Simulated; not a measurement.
Species: sum formula H4SiO4, charge 0, multiplicity 1. SMILES: O[Si](O)(O)O
Coordinates optimised at B3LYP-D3(BJ)/def2-TZVP:
```xyz
9

O      0.7087     1.1979    -0.8589
Si     0.0000     0.0000     0.0000
O     -1.0360     0.7249     1.0373
O     -0.6792    -1.0119    -1.0906
O      1.0065    -0.9109     0.9122
H      0.9116     2.0123    -0.3920
H     -1.3277     0.2134     1.7961
H     -1.0750    -0.6154    -1.8708
H      1.4911    -1.6103     0.4667
```
Charge 0, spin multiplicity 1.

Computed values are from the program. Correlated levels leave the core frozen unless marked. Open shells are spin-unrestricted. Spin-orbit coupling is left out. No relativistic terms. CBS(X,Y): correlation extrapolated as X^-3; Hartree-Fock from the larger set. The bracket is a focal-point correction in the basis named.

* **atomisation energy De**: 3792.5 kJ/mol at RI-MP2/CBS(aug-cc-pV(T+d)Z,aug-cc-pV(Q+d)Z)+[CCSD(T)-MP2]/aug-cc-pV(T+d)Z
* **total energy**: -592.4087 Eh at RI-MP2/CBS(aug-cc-pV(T+d)Z,aug-cc-pV(Q+d)Z)+[CCSD(T)-MP2]/aug-cc-pV(T+d)Z
* **dipole moment**: 0.00 D at CCSD(T)/aug-cc-pV(D+d)Z
* **T1 diagnostic**: 0.012 at CCSD/aug-cc-pV(T+d)Z
